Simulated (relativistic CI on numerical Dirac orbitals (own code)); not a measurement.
**Radial parameters of Rg⁸⁴⁺**

Computed by Dirac-Coulomb-Breit CI, separate exchange-only KLI orbitals for each configuration, model QED (radiative potential, 1s self-energy scaled to tabulated hydrogen-like ionisation energies up to Z = 110 and extrapolated), unscaled Slater integrals (own radial code, finite nucleus).

Slater integrals F^k, G^k are unscaled and averaged over j, outside the closed core [Ne]; ζ comes from projecting the Hamiltonian with its Breit term on Σ l·s of the shell.

- 3s2.3p6.3d9: ζ(3d) = 1.472e+06 cm⁻¹; <r>(3d) = 0.1051, <r^2>(3d) = 0.01282 (bohr units).
- 3s2.3p5.3d10: ζ(3p) = 1.402e+07 cm⁻¹; <r>(3p) = 0.1124, <r^2>(3p) = 0.01488 (bohr units).
- 3s2.3p6.3d8.4s: F^2(3d,3d) = 970720, F^4(3d,3d) = 626140, ζ(3d) = 1.4846e+06, G^2(3d,4s) = 122700 cm⁻¹; <r>(3d) = 0.1047, <r^2>(3d) = 0.01273, <r>(4s) = 0.2091, <r^2>(4s) = 0.04956 (bohr units).

Problem. Give the Racah parameters of the d shell in 3s2.3p6.3d8.4s.

Solution. B = F²/49 − 5F⁴/441 = 12712 cm⁻¹ and C = 35F⁴/441 = 49694 cm⁻¹.

Averages of the first 10 configurations, taken without configuration mixing, which lowers the lowest level and can move excited configurations by several eV; other configurations of the list can lie among them:

```csv
Configuration,Parity,States,Average energy above the lowest level (eV)
3s2.3p6.3d9,even,10,183.8
3s2.3p5.3d10,odd,6,1997.3
3s.3p6.3d10,even,2,4201.7
3s2.3p6.3d8.4s,even,90,4337.7
3s2.3p6.3d8.4p,odd,270,5173.7
3s2.3p6.3d8.4d,even,450,5865.7
3s2.3p4.3d10.4s,even,30,7952.3
3s2.3p5.3d9.4s,odd,120,6138.1
3s2.3p6.3d8.4f,odd,630,6233.1
3s2.3p6.3d7.4s2,even,120,8548.9
```

Timing: the calculation behind this took 1.8 s on one thread (processor not recorded).
